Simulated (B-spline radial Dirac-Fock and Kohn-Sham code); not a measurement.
## Characteristic X-ray lines: Th³¹⁺

System: Th³¹⁺, configuration [Kr] 4d10 4f13.

Model: Dirac-Fock ΔSCF + Breit + QED. Program: a B-spline atomic structure program. A line energy is the difference of two single-hole energies; the list is a selection of electric-dipole transitions between resolved j subshells. Correlation and solid-state effects are left out.

```tsv
line	energy (keV)	wavelength (Å)
Kβ2'	108.769	0.11399
Kβ2''	108.557	0.11421
Kβ1	105.640	0.11737
Kβ3	104.852	0.11825
Kα1	93.363	0.13280
Kα2	89.967	0.13781
Lγ3	19.583	0.63311
Lγ2	19.372	0.64003
Lγ1	19.056	0.65062
Lγ5	18.433	0.67262
Lβ3	16.454	0.75352
Lβ1	16.228	0.76402
Lβ2	15.700	0.78971
Lβ4	15.666	0.79143
Lβ15	15.660	0.79173
Lβ6	15.037	0.82455
Lη	14.534	0.85308
Lα1	12.991	0.95435
Lα2	12.832	0.96623
Lℓ	11.138	1.1132
M1-N3	4.2687	2.9045
M2-N4	4.1712	2.9724
M1-N2	4.0571	3.0560
M2-N1	3.5479	3.4946
Mγ	3.4231	3.6220
M3-N4	3.3831	3.6648
M3-N1	2.7598	4.4925
M4-N3	2.5745	4.8158
Mζ1	2.4147	5.1345
Mζ2	2.3629	5.2471
```

Values without a named source are computed, but for edge energies of neutral atoms, which are taken from tables.
